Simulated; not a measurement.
`[OH][Zr]([OH])([F])[F]` + `N=[CH][GaH][NH2]` → `[NH2][Zr]([OH])([F])[F]` + `N=[CH][GaH][OH]`  (redistribution)

Isolated molecules relaxed with PBE0-D4/def2-TZVP; ΔE leaves out vibrations. CBS: MP2 limit from def2 TZ/QZ plus the TZ coupled-cluster correction, frozen cores. DFT in def2-TZVPP. Elements past krypton have def2 core potentials. For Ga, Zr outer-core shells are correlated without core-valence functions, which leaves a few kJ/mol of doubt a bond. Scalar relativity is left out up to krypton. Each species was taken in one conformer, which may not be the lowest.

```
        level  ΔE (kcal/mol)
   r2SCAN0-D4           13.8
 CAM-B3LYP-D4           14.5
         BLYP           11.9
HF/def2-QZVPP           14.5
```

Q: What does CCSD(T)/CBS give? (Best estimate.)

A: The calculation gave: +14.4 kcal/mol. The listed levels differ from it by -0.6, 0.1, -2.5, 0.1 kcal/mol.

Largest T1 diagnostic among the species: 0.017.

From r2SCAN to r2SCAN0 (25 % exact exchange), in def2-TZVPP and without D4, ΔE moves by +0.7 kcal/mol. At CCSD(T), def2-SVP lies +2.3 kcal/mol from the extrapolated value and def2-TZVPP −0.9 kcal/mol.

CCSD(T)/CBS has its own doubt, a few kJ/mol and more with outer-core shells, so smaller differences from it don't rank the levels.

Wall times of runs on species here (7 to 9 atoms): PBE0-D4/def2-TZVPP single point (4 runs), 2 to 3.5 s each on 2 to 4 threads; CCSD(T)/def2-TZVPP single point (4 runs), 8 s to 2.7 min each on 2 to 4 threads, plus one NVIDIA H100 GPU for one of the runs. They ran on various AMD EPYC and Arm Neoverse processors. The hosts and some GPUs were shared, so the times are rough. The program was a development build.
